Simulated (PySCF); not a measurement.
Level of theory: PySCF with TPSSh-D3(BJ)/def2-TZVP // B3LYP-D3(BJ)/def2-SVP. Gas-phase values, no solvent. One relaxed conformer stands for a flexible species; it need not be the lowest. 

Reference species (SMILES): `c1c2-c(c(c(ccc2)F)B)cc1` (neutral, multiplicity 1).

```yaml
HOMO–LUMO gap: 2.64 eV
HOMO: -5.30 eV
LUMO: -2.65 eV
```

After one change: the HOMO–LUMO gap falls by 0.42 eV; the HOMO decreases by 0.22 eV; the LUMO falls by 0.65 eV.

Problem. What was changed between the two runs? The new species is one of these.
(A) `Bc1cc(F)c2cccccc1-2`
(B) `Bc1cc(F)ccc2cccc1-2`
(C) `Bc1c(F)cc2cccccc1-2`
(D) `Bc1ccc(F)c2cccc-2c1`

Solution. B, `Bc1cc(F)ccc2cccc1-2`
